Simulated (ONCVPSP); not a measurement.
PBE ONCV dataset for protactinium, scalar-relativistic all-electron reference.

The input file (ONCVPSP 4.0.1):

```
# ATOM AND REFERENCE CONFIGURATION
# atsym  z   nc   nv     iexc    psfile
  Pa 91.00   13    6        4      upf
#
#   n    l    f
    1    0    2.00
    2    0    2.00
    2    1    6.00
    3    0    2.00
    3    1    6.00
    3    2   10.00
    4    0    2.00
    4    1    6.00
    4    2   10.00
    4    3   14.00
    5    0    2.00
    5    1    6.00
    5    2   10.00
    5    3    2.00
    6    0    2.00
    6    1    6.00
    6    2    1.00
    7    0    1.50
    7    1    0.50
#
# PSEUDOPOTENTIAL AND OPTIMIZATION
# lmax
    3
#
#   l,   rc,      ep,       ncon, nbas, qcut
    0    2.35    0.00    3    7    5.10
    1    2.85    0.00    3    8    4.10
    2    2.60    0.00    4    7    3.50
    3    1.85    0.00    4    9    9.40
#
# LOCAL POTENTIAL
# lloc, lpopt,  rc(5),   dvloc0
    4    5    1.55   -1.00
#
# VANDERBILT-KLEINMAN-BYLANDER PROJECTORs
# l, nproj, debl
    0    2    2.40
    1    2    1.30
    2    2    2.40
    3    3    2.10
#
# MODEL CORE CHARGE
# icmod, fcfact, rcfact
    3    5.00    1.30
#
# LOG DERIVATIVE ANALYSIS
# epsh1, epsh2, depsh
   -3.00    5.00    0.02
#
# OUTPUT GRID
# rlmax, drl
    6.00    0.01
#
# TEST CONFIGURATIONS
# ncnf
    4
# nvcnf
#   n    l    f
    6
    5    3    2.00
    6    0    2.00
    6    1    6.00
    6    2    1.00
    7    0    2.00
    7    1    0.00
#
    6
    5    3    2.00
    6    0    2.00
    6    1    6.00
    6    2    1.00
    7    0    1.00
    7    1    0.00
#
    6
    5    3    2.00
    6    0    2.00
    6    1    6.00
    6    2    1.00
    7    0    0.00
    7    1    0.00
#
    6
    5    3    2.00
    6    0    2.00
    6    1    6.00
    6    2    0.00
    7    0    2.00
    7    1    1.00
#
```

Command:

```bash
oncvpsp.x < Pa.dat > Pa.out
```

Output (shortened: citation, most of the input echo, consistency checks and plot data are left out):

```
ONCVPSP  (Optimized Norm-Conservinng Vanderbilt PSeudopotential)
scalar-relativistic version 4.0.1

#   n    l    f        energy (Ha)
    1    0    2.00    -4.1547106E+03
    2    0    2.00    -7.7357958E+02
    2    1    6.00    -6.4463289E+02
    3    0    2.00    -1.9457190E+02
    3    1    6.00    -1.5869449E+02
    3    2   10.00    -1.2715223E+02
    4    0    2.00    -4.9224920E+01
    4    1    6.00    -3.7506647E+01
    4    2   10.00    -2.5566911E+01
    4    3   14.00    -1.2846126E+01
    5    0    2.00    -1.0853343E+01
    5    1    6.00    -7.2617515E+00
    5    2   10.00    -3.4467705E+00
    5    3    2.00    -1.1106294E-01
    6    0    2.00    -1.7040728E+00
    6    1    6.00    -8.4850132E-01
    6    2    1.00    -1.0649844E-01
    7    0    1.50    -1.6863608E-01
    7    1    0.50    -5.4922704E-02

Reference configufation results
  iterations    28
  all-electron total energy (Ha)   -2.72058562D+04

Begin loop to  construct optimized pseudo wave functions
and semi-local pseudopoentials for all angular momenta

Calculating optimized projector #   1

 for l=   0

    Fraction of norm inside rc  0.946574
    Optimizing pswf for qcut=   5.10 a_B^-1,  ecut=  13.01 Ha
    Residual kinetic energy error=  2.92D-06 Ha

    Energy error per electron        Cutoff
         Ha          eV             Ha
         0.01000     0.27211        6.68
         0.00100     0.02721        8.96
         0.00010     0.00272       10.67
         0.00001     0.00027       12.07

Calculating optimized projector #   2

 for l=   0

    Fraction of norm inside rc  0.072108
    Optimizing pswf for qcut=   5.10 a_B^-1,  ecut=  13.01 Ha
    Residual kinetic energy error=  2.79D-06 Ha

    Energy error per electron        Cutoff
         Ha          eV             Ha
         0.01000     0.27211        5.35
         0.00100     0.02721        8.45
         0.00010     0.00272       10.50
         0.00001     0.00027       12.08

Calculating optimized projector #   1

 for l=   1

    Fraction of norm inside rc  0.929952
    Optimizing pswf for qcut=   4.09 a_B^-1,  ecut=   8.38 Ha
    Residual kinetic energy error=  8.62D-07 Ha

    Energy error per electron        Cutoff
         Ha          eV             Ha
         0.01000     0.27211        3.48
         0.00100     0.02721        4.62
         0.00010     0.00272        5.46
         0.00001     0.00027        6.54

Calculating optimized projector #   2

 for l=   1

    Fraction of norm inside rc  0.039054
    Optimizing pswf for qcut=   4.09 a_B^-1,  ecut=   8.38 Ha
    Residual kinetic energy error=  1.58D-06 Ha

    Energy error per electron        Cutoff
         Ha          eV             Ha
         0.01000     0.27211        2.33
         0.00100     0.02721        3.55
         0.00010     0.00272        4.63
         0.00001     0.00027        5.79

   Wellstate for l =  2  n =  8
     eigenvalue =   2.2935
     asymptotic potential =   2.7935
     half-point radius =  4.2148

Calculating optimized projector #   1

 for l=   2

    Fraction of norm inside rc  0.369496
    Optimizing pswf for qcut=   3.50 a_B^-1,  ecut=   6.12 Ha
    Residual kinetic energy error=  4.84D-05 Ha

    Energy error per electron        Cutoff
         Ha          eV             Ha
         0.01000     0.27211        3.15
         0.00100     0.02721        4.31
         0.00010     0.00272        5.66
         0.00001     0.00027       21.16

Calculating optimized projector #   2

 for l=   2

    Fraction of norm inside rc  0.188496
    Optimizing pswf for qcut=   3.50 a_B^-1,  ecut=   6.12 Ha
    Residual kinetic energy error=  1.95D-03 Ha

    Energy error per electron        Cutoff
         Ha          eV             Ha
         0.01000     0.27211        5.32
         0.00100     0.02721        7.65
         0.00010     0.00272       25.95
         0.00001     0.00027       32.51

   Wellstate for l =  3  n =  7
     eigenvalue =   1.9889
     asymptotic potential =   2.4889
     half-point radius =  4.0233

   Wellstate for l =  3  n =  8
     eigenvalue =   4.0889
     asymptotic potential =   4.5889
     half-point radius =  3.7169

Calculating optimized projector #   1

 for l=   3

    Fraction of norm inside rc  0.714534
    Optimizing pswf for qcut=   9.39 a_B^-1,  ecut=  44.10 Ha
    Residual kinetic energy error=  1.15D-06 Ha

    Energy error per electron        Cutoff
         Ha          eV             Ha
         0.01000     0.27211       28.09
         0.00100     0.02721       33.41
         0.00010     0.00272       37.68
         0.00001     0.00027       41.13

Calculating optimized projector #   2

 for l=   3

    Fraction of norm inside rc  0.111094
    Optimizing pswf for qcut=   9.39 a_B^-1,  ecut=  44.10 Ha
    Residual kinetic energy error=  5.73D-06 Ha

    Energy error per electron        Cutoff
         Ha          eV             Ha
         0.01000     0.27211       28.58
         0.00100     0.02721       34.69
         0.00010     0.00272       39.31
         0.00001     0.00027       43.48

Calculating optimized projector #   3

 for l=   3

    Fraction of norm inside rc  0.133589
    Optimizing pswf for qcut=   9.39 a_B^-1,  ecut=  44.10 Ha
    Residual kinetic energy error=  4.09D-05 Ha

    Energy error per electron        Cutoff
         Ha          eV             Ha
         0.01000     0.27211       31.91
         0.00100     0.02721       37.93
         0.00010     0.00272       42.52
         0.00001     0.00027       54.62

Construct Vanderbilt / Kleinmman-Bylander projectors

B matrix Hermiticity error, ll=   0
   1   2    1.4492E-04

  Orthonormal projector coefficients  8.9150E+00  1.1209E+00

B matrix Hermiticity error, ll=   1
   1   2    3.8541E-05

  Orthonormal projector coefficients  5.7777E+00  5.0695E-01

B matrix Hermiticity error, ll=   2
   1   2   -1.5225E-04

  Orthonormal projector coefficients  4.9716E+00  5.6784E-01

B matrix Hermiticity error, ll=   3
   1   2   -2.8450E-04
   1   3    4.4363E-04
   2   3    1.8703E-04

  Orthonormal projector coefficients -4.5124E+00 -2.3549E+00 -5.3417E-01

Model core correction analysis
  based on d2Exc/dn_idn_j

d2excae - all-electron derivatives

   -1.451360D-02   -1.611891D-02   -1.339668D-02   -6.360550D-03
   -3.540375D-03   -1.292456D-03
   -1.611863D-02   -2.342874D-02   -1.868312D-02   -5.117579D-03
   -1.578884D-03   -8.176108D-04
   -1.339636D-02   -1.868306D-02   -2.050094D-02   -1.009338D-02
   -3.306355D-03   -8.749411D-04
   -6.360196D-03   -5.117374D-03   -1.009317D-02   -1.689254D-02
   -1.618733D-02   -8.854570D-03
   -3.539653D-03   -1.578557D-03   -3.305398D-03   -1.618503D-02
   -2.280923D-02   -1.636664D-02
   -1.291561D-03   -8.175875D-04   -8.744398D-04   -8.848211D-03
   -1.636137D-02   -2.461007D-02

d2excps - pseudofunction derivatives with no core correction

   -2.925904D-02   -2.793033D-02   -2.100281D-02   -7.410705D-03
   -4.630508D-03   -1.798480D-03
   -2.793013D-02   -3.170361D-02   -2.286727D-02   -6.097240D-03
   -2.460887D-03   -1.091970D-03
   -2.100347D-02   -2.286794D-02   -2.156319D-02   -1.032720D-02
   -3.844273D-03   -9.967792D-04
   -7.410427D-03   -6.097108D-03   -1.032693D-02   -1.704238D-02
   -1.629993D-02   -8.878773D-03
   -4.629933D-03   -2.460655D-03   -3.843303D-03   -1.629767D-02
   -2.295235D-02   -1.640859D-02
   -1.797663D-03   -1.092009D-03   -9.962812D-04   -8.872421D-03
   -1.640333D-02   -2.462058D-02

rms 2nd derivative error    4.491674E-03

rmatch, rhocmatch    1.2728    4.0432

Teter function model core charge with specified parameters

d2excps - pseudofunction derivatives with core correction

   -1.894914D-02   -1.910272D-02   -1.592843D-02   -6.946751D-03
   -3.814565D-03   -1.443412D-03
   -1.910264D-02   -2.141143D-02   -1.781619D-02   -5.665004D-03
   -1.525211D-03   -7.372218D-04
   -1.592827D-02   -1.781614D-02   -1.872055D-02   -1.007979D-02
   -3.428687D-03   -8.006638D-04
   -6.946379D-03   -5.664813D-03   -1.007953D-02   -1.703049D-02
   -1.626545D-02   -8.859978D-03
   -3.813845D-03   -1.524865D-03   -3.427713D-03   -1.626319D-02
   -2.284548D-02   -1.637626D-02
   -1.442524D-03   -7.371895D-04   -8.001565D-04   -8.853627D-03
   -1.637101D-02   -2.460642D-02

rms 2nd derivative error    1.297644E-03

Pseudoatom total energy  -43.827024

Diagnostic tests using Vanderbilt-Kleinman-Bylander pseudopotentials
  1 or more projectors used as specified by nproj input data

   l    rcore       rmatch      e in        delta e   norm test  slope test

   0   2.3569524   2.4285146  -1.7040728   0.0000051   1.0000722   1.0000692
   0   2.3569524   2.4285146  -0.1686361   0.0000027   1.0000337   1.0000164

   1   2.8542118   2.9408718  -0.8485013   0.0000055   1.0000995   1.0001047
   1   2.8542118   2.9408718  -0.0549227   0.0000013   1.0000405   1.0000156

   2   2.6092548   2.6884774  -0.1064984   0.0000007   1.0000230   1.0000277
   2   2.6092548   2.6884774   2.2935016   0.0000376   1.0002424   1.0002424

   3   1.8553745   1.9117077  -0.1110629   0.0000003   1.0001416   1.0001264
   3   1.8553745   1.9117077   1.9889371   0.0000483   1.0003437   1.0003437
   3   1.8553745   1.9117077   4.0889370   0.0000799   1.0004239   1.0004239

 Testing for bound ghosts
   n   l    E NL Schr. Eq   E Basis Diag.   E Cutoff

   1   0       -1.704068       -1.704070     34.32
       0                       -1.284944     34.32  WARNING - GHOST(-)
   2   0       -0.168633       -0.149916     34.32

   2   1       -0.848496       -0.848500     37.38
   3   1       -0.054921       -0.027461     37.38

   3   2       -0.106498       -0.102388     37.76

   4   3       -0.111063       -0.108765    177.43

 Testing for highly-localized positive-energy ghosts
       l    <radius>/rc     E Basis Diag.   E Cutoff

       1        0.458106        1.273171     37.38  WARNING - GHOST(+)

       2        0.883898        4.359139     37.76  WARNING - GHOST(+)

Test configuration 0

   n   l     f        eae           eps        diff
   1   0  2.0000-4154.71063611
   2   0  2.0000 -773.57958284
   2   1  6.0000 -644.63288874
   3   0  2.0000 -194.57189919
   3   1  6.0000 -158.69448778
   3   2 10.0000 -127.15223286
   4   0  2.0000  -49.22492040
   4   1  6.0000  -37.50664726
   4   2 10.0000  -25.56691083
   4   3 14.0000  -12.84612632
   5   0  2.0000  -10.85334297
   5   1  6.0000   -7.26175150
   5   2 10.0000   -3.44677051
   5   3  2.0000   -0.11106294   -0.11106265    2.92D-07
   6   0  2.0000   -1.70407280   -1.70406770    5.10D-06
   6   1  6.0000   -0.84850132   -0.84849587    5.46D-06
   6   2  1.0000   -0.10649844   -0.10649772    7.15D-07
   7   0  1.5000   -0.16863608   -0.16863334    2.73D-06
   7   1  0.5000   -0.05492270   -0.05492139    1.32D-06

    Total energies and differences
      AE_ref= -2.72058562D+04  AE_tst= -2.72058562D+04  dif=  0.00D+00
      PS_ref= -4.38270236D+01  PS_tst= -4.38270236D+01  dif=  8.53D-14
      PSP excitation error= -8.53D-14

Test configuration 1

   n   l     f        eae           eps        diff
   1   0  2.0000-4154.68530992
   2   0  2.0000 -773.55449101
   2   1  6.0000 -644.60780147
   3   0  2.0000 -194.54688727
   3   1  6.0000 -158.66947650
   3   2 10.0000 -127.12722405
   4   0  2.0000  -49.19985823
   4   1  6.0000  -37.48158467
   4   2 10.0000  -25.54185322
   4   3 14.0000  -12.82108057
   5   0  2.0000  -10.82828321
   5   1  6.0000   -7.23668636
   5   2 10.0000   -3.42168886
   5   3  2.0000   -0.08632579   -0.08628311    4.27D-05
   6   0  2.0000   -1.67849623   -1.67846708    2.92D-05
   6   1  6.0000   -0.82314797   -0.82325736   -1.09D-04
   6   2  1.0000   -0.08694001   -0.08696391   -2.39D-05
   7   0  2.0000   -0.15294154   -0.15293226    9.28D-06

    Total energies and differences
      AE_ref= -2.72058562D+04  AE_tst= -2.72059121D+04  dif= -5.59D-02
      PS_ref= -4.38270236D+01  PS_tst= -4.38829545D+01  dif= -5.59D-02
      PSP excitation error=  2.44D-05

Test configuration 2

   n   l     f        eae           eps        diff
   1   0  2.0000-4154.90484182
   2   0  2.0000 -773.77307623
   2   1  6.0000 -644.82640850
   3   0  2.0000 -194.76509858
   3   1  6.0000 -158.88768961
   3   2 10.0000 -127.34542134
   4   0  2.0000  -49.41815197
   4   1  6.0000  -37.69987797
   4   2 10.0000  -25.76012630
   4   3 14.0000  -13.03931303
   5   0  2.0000  -11.04646966
   5   1  6.0000   -7.45489924
   5   2 10.0000   -3.63992666
   5   3  2.0000   -0.30351934   -0.30380097   -2.82D-04
   6   0  2.0000   -1.89764800   -1.89795446   -3.06D-04
   6   1  6.0000   -1.04214808   -1.04216010   -1.20D-05
   6   2  1.0000   -0.28714305   -0.28706416    7.89D-05
   7   0  1.0000   -0.33524932   -0.33525558   -6.26D-06

    Total energies and differences
      AE_ref= -2.72058562D+04  AE_tst= -2.72056700D+04  dif=  1.86D-01
      PS_ref= -4.38270236D+01  PS_tst= -4.36406928D+01  dif=  1.86D-01
      PSP excitation error= -1.08D-04

Test configuration 3

   n   l     f        eae           eps        diff
   1   0  2.0000-4155.16060262
   2   0  2.0000 -774.02761036
   2   1  6.0000 -645.08096444
   3   0  2.0000 -195.01908054
   3   1  6.0000 -159.14167013
   3   2 10.0000 -127.59939485
   4   0  2.0000  -49.67216155
   4   1  6.0000  -37.95387320
   4   2 10.0000  -26.01408743
   4   3 14.0000  -13.29321723
   5   0  2.0000  -11.30010344
   5   1  6.0000   -7.70848227
   5   2 10.0000   -3.89339336
   5   3  2.0000   -0.55399868   -0.55461586   -6.17D-04
   6   0  2.0000   -2.15114601   -2.15185062   -7.05D-04
   6   1  6.0000   -1.29344653   -1.29331741    1.29D-04
   6   2  1.0000   -0.51443198   -0.51414176    2.90D-04

    Total energies and differences
      AE_ref= -2.72058562D+04  AE_tst= -2.72052355D+04  dif=  6.21D-01
      PS_ref= -4.38270236D+01  PS_tst= -4.32059250D+01  dif=  6.21D-01
      PSP excitation error= -3.16D-04

Test configuration 4

   n   l     f        eae           eps        diff
   1   0  2.0000-4154.77199386
   2   0  2.0000 -773.64261724
   2   1  6.0000 -644.69591412
   3   0  2.0000 -194.63410253
   3   1  6.0000 -158.75667603
   3   2 10.0000 -127.21462634
   4   0  2.0000  -49.28693995
   4   1  6.0000  -37.56867950
   4   2 10.0000  -25.62898160
   4   3 14.0000  -12.90811577
   5   0  2.0000  -10.91524040
   5   1  6.0000   -7.32378516
   5   2 10.0000   -3.50948171
   5   3  2.0000   -0.17097082   -0.16996966    1.00D-03
   6   0  2.0000   -1.76783746   -1.76615750    1.68D-03
   6   1  6.0000   -0.90757242   -0.90725263    3.20D-04
   7   0  2.0000   -0.19735836   -0.19731384    4.45D-05
   7   1  1.0000   -0.07195193   -0.07194798    3.95D-06

    Total energies and differences
      AE_ref= -2.72058562D+04  AE_tst= -2.72058534D+04  dif=  2.86D-03
      PS_ref= -4.38270236D+01  PS_tst= -4.38239852D+01  dif=  3.04D-03
      PSP excitation error= -1.75D-04
```

Note: ghosts flagged at negative energy: s at -35.0 eV; GHOST(+) flagged for p at 34.6 eV, d at 118.6 eV. A true bound ghost makes a file unfit for plane-wave use.

The run took about 7.5 s on one core of a shared server CPU.
